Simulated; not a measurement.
`C[N](C)[Ti]([OH])([N](C)C)[N](C)C` and `C[N](C)[Hf]([OH])([N](C)C)[N](C)C` differ in one element.

PBE0-D4/def2-TZVP geometries, multiplicity 1. Each molecule was computed in one conformer, which needn't be the lowest.

Elements past krypton have def2 core potentials. Scalar relativity is left out up to krypton.

| property | `C[N](C)[Ti]([OH])([N](C)C)[N](C)C` |
| --- | --- |
| LUMO energy (ωB97M-V/def2-TZVPP) / eV | 1.38 |
| HOMO energy (ωB97M-V/def2-TZVPP) / eV | -8.18 |
| HOMO–LUMO gap (B3LYP/def2-TZVPP) / eV | 5.05 |
| LUMO energy (PBE0/def2-TZVPP) / eV | -0.40 |
| size of the dipole moment (B3LYP/def2-TZVPP) / D | 1.02 |
| LUMO energy (PBE/def2-TZVPP) / eV | -1.37 |

(1) Give the same properties after the change, and the shifts. (Best estimate.)

Results:

(1) The program gave:
| property | `C[N](C)[Hf]([OH])([N](C)C)[N](C)C` | shift |
| --- | --- | --- |
| LUMO energy (ωB97M-V/def2-TZVPP) / eV | 1.42 | 0.04 |
| HOMO energy (ωB97M-V/def2-TZVPP) / eV | -8.10 | 0.08 |
| HOMO–LUMO gap (B3LYP/def2-TZVPP) / eV | 5.62 | 0.57 |
| LUMO energy (PBE0/def2-TZVPP) / eV | 0.27 | 0.67 |
| size of the dipole moment (B3LYP/def2-TZVPP) / D | 0.71 | -0.31 |
| LUMO energy (PBE/def2-TZVPP) / eV | -0.46 | 0.91 |

With PBE0 the HOMO rises by 0.09 eV and the LUMO rises by 0.67 eV, so the gap widens by about 0.58 eV. PBE moves the HOMO by 0.10 eV and ωB97M-V by 0.08 eV. Dipoles are sizes alone; their direction can turn.

B3LYP here is the variant with VWN-RPA as its local correlation; programs differ in this.

Positive LUMOs are unbound, so they and the gaps depend on the basis.

Wall times of runs on species here (30 atoms): PBE0-D4/def2-TZVPP single point (2 runs), 2.4 to 4.3 s each; B97M-V/def2-TZVPP single point (2 runs), 3.4 to 5.5 s each; wB97M-V/def2-TZVPP single point (2 runs), 4.6 to 7.5 s each; PBE0-D4/def2-TZVP relaxation (2 runs), 26 to 58 s each. They ran on one NVIDIA H100 GPU, with 11 threads of AMD EPYC 7R13. The hosts were shared with other jobs. The program was a development build.
